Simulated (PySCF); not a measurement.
**`C=Cc1ccc(F)s1`, C6H5FS**

Geometry (Å), atoms numbered from 1 in this order:
```xyz
13

C     2.447    0.928    0.050
C     1.645   -0.132    0.095
C     0.210   -0.086    0.015
C    -0.655   -1.145    0.061
C    -2.013   -0.781   -0.040
C    -2.151    0.563   -0.163
F    -3.297    1.235   -0.280
S    -0.653    1.422   -0.159
H     2.052    1.925   -0.054
H     3.516    0.832    0.115
H     2.056   -1.128    0.200
H    -0.325   -2.163    0.165
H    -2.838   -1.468   -0.024
```

Theory: GIAO HF/pcSseg-1 magnetisability, rotational g tensor and spin-rotation constants, non-relativistic, gas phase in PySCF. Geometry: GFN2-xTB.

Task: Give the nuclear spin-rotation constants along the inertial axes (H = +C I·J) beside the isotropic shieldings.

Result: Rotational constants 4.3652, 1.2340, 0.9621 GHz. A star marks the isotopologue with that one atom substituted, in its own axes.
| atom | isotope | Caa (kHz) | Cbb (kHz) | Ccc (kHz) | mean (kHz) | σ (ppm) |
| --- | --- | --- | --- | --- | --- | --- |
| F7 | 19F | 3.836 | 1.331 | 0.140 | 1.769 | 348.8 |
| H9 | 1H | -0.259 | 0.060 | -0.113 | -0.104 | 26.3 |
| H10 | 1H | 0.392 | -0.135 | -0.112 | 0.048 | 26.8 |
| H11 | 1H | -0.194 | 0.061 | -0.112 | -0.081 | 25.3 |
| H12 | 1H | -0.295 | 0.083 | -0.112 | -0.108 | 25.4 |
| H13 | 1H | 0.034 | -0.020 | -0.109 | -0.032 | 25.6 |
| C1 | 13C* | 1.812 | 0.384 | 0.113 | 0.770 | 75.3 |
| C2 | 13C* | 1.961 | 0.451 | 0.121 | 0.844 | 54.8 |
| C3 | 13C* | 1.941 | 0.440 | 0.151 | 0.844 | 51.3 |
| C4 | 13C* | 1.710 | 0.471 | 0.123 | 0.768 | 62.6 |
| C5 | 13C* | 1.747 | 0.355 | 0.122 | 0.742 | 82.0 |
| C6 | 13C* | 2.354 | 0.405 | 0.238 | 0.999 | 15.5 |
| S8 | 33S* | 1.236 | 0.461 | 0.255 | 0.651 | 390.8 |

For the geometry as given, no vibrational averaging.

Task: How do the rotational constants and the g tensor change when H9, H10, H11, H12, H13 are replaced by deuterium?

Result: Constants 3.8309, 1.1336, 0.8748 GHz; g -0.0519, -0.0204, 0.0051, against -0.0589, -0.0221, 0.0057 before.

Run time: the PySCF run behind this (13 atoms in its input) took 19 s (wall time) on one thread of Arm Neoverse V1, with a peak memory of 0.74 GiB. The host was shared, so the time is rough.
